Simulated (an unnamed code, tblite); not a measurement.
Removing and adding an electron: [(Me)3Zr]2NH (C6H19NZr2). Charge 0, multiplicity 1. Geometry: PBE-D4/def2-SVP. The unnamed code, gas phase; energy differences of separate SCF runs; the oxidised species was run as a doublet alone; the reduced species was run as a doublet alone.

```xyz
28

Zr    1.299    1.112    0.633
C     1.584   -0.799    1.741
C     0.139    2.504    1.941
C     3.234    2.093    0.123
N     0.186    0.679   -1.024
Zr   -1.196   -0.826   -1.092
C    -2.661   -0.508   -2.744
C    -2.219   -0.877    0.886
C    -0.165   -2.782   -1.402
H     1.117   -0.707    2.749
H     1.138   -1.694    1.251
H     2.668   -1.011    1.889
H     0.516    2.429    2.989
H     0.283    3.560    1.614
H    -0.956    2.310    1.963
H     4.093    1.414    0.332
H     3.315    2.415   -0.940
H     3.367    3.002    0.755
H     0.336    1.240   -1.881
H    -2.977   -1.490   -3.168
H    -3.578    0.007   -2.374
H    -2.255    0.098   -3.586
H    -2.174   -1.908    1.306
H    -3.295   -0.611    0.763
H    -1.794   -0.190    1.651
H    -0.584   -3.287   -2.304
H     0.936   -2.718   -1.536
H    -0.358   -3.452   -0.533
```

In the def2 sets Zr takes a core potential; there is no spin–orbit coupling. The xTB rows come from tblite. HOMO above LUMO, or a gap near zero within one spin, warns that the state may not be the lowest or that an electron is smeared out.

| level | −HOMO (eV) | vertical IE (eV) | −LUMO (eV) | vertical EA (eV) | HOMO–LUMO gap (eV) | IE − EA (eV) | remarks |
| --- | --- | --- | --- | --- | --- | --- | --- |
| PBE-D4/def2-TZVP | 5.90 | 7.98 | 2.07 | 0.04 | 3.82 | 7.94 | HOMO above zero (-1 doublet), gap within one spin near zero (+1 doublet) |
| PBE0-D4/def2-TZVP | 7.18 | 8.59 | 1.16 | -0.09 | 6.02 | 8.69 | HOMO above zero (-1 doublet) |

Problem. Estimate the rows for GFN1-xTB, GFN2-xTB.

Solution. 
```csv
level,−HOMO (eV),vertical IE (eV),−LUMO (eV),vertical EA (eV),HOMO–LUMO gap (eV),IE − EA (eV)
GFN1-xTB,10.55,12.52,8.38,6.27,2.18,6.25
GFN2-xTB,8.46,10.74,6.47,4.39,2.00,6.35
```

   A HOMO above zero means that the electron is unbound at that level or that self-interaction error raises the level; the energy of removing that electron tells which. Raw xTB energy differences between charge states are shifted by several eV; the methods need an empirical correction for them. Sets without diffuse functions give affinities that are too small. A negative affinity means that the extra electron isn't bound; its size then hangs on the basis.

Wall-clock times with 28 atoms in the input: PBE-D4/def2-TZVP single point in the unnamed code (3 runs), 11 to 57 s each on 4 threads; PBE0-D4/def2-TZVP single point in the unnamed code (3 runs), 19 s to 4.3 min each on 4 threads. They ran on Arm Neoverse V2. The hosts were shared, so the times are rough. The unnamed code was a development build.
